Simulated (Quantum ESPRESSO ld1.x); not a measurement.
These are the eigenvalues of the occupied orbitals of an atom or ion with whole-number occupations (hartree). All-electron calculation, scalar-relativistic Kohn-Sham, LDA (Slater exchange, Perdew-Zunger correlation), spin-unpolarised, spherical densities, point nucleus. Program: ld1.x of Quantum ESPRESSO 7.5.

orbital  eigenvalue
1s         -4152.99
2s         -774.442
2p         -645.871
3s         -195.822
3p         -160.054
3d         -128.552
4s         -50.5443
4p         -38.8586
4d         -26.9469
4f         -14.2476
5s         -12.2374
5p         -8.63555
5d         -4.81148
6s         -3.00305
6p         -2.09077
5f         -1.40502

Which element is it, and in what charge state? The configuration may be excited.

Answer. Z = 91, protactinium, charge +4: Pa4+ in [Rn] 5f1. The list shows which subshells hold electrons but not how many an open one holds; the 1s level, -4153 hartree, gives Z - s = 91.1 by -(Z - s)^2/2, which with screening and relativity narrows Z to a few neighbours, and the depths of the outer levels then fix element, charge and occupations together.

Run time: the run behind this needed 1.8 s of wall time on one thread (processor not recorded).
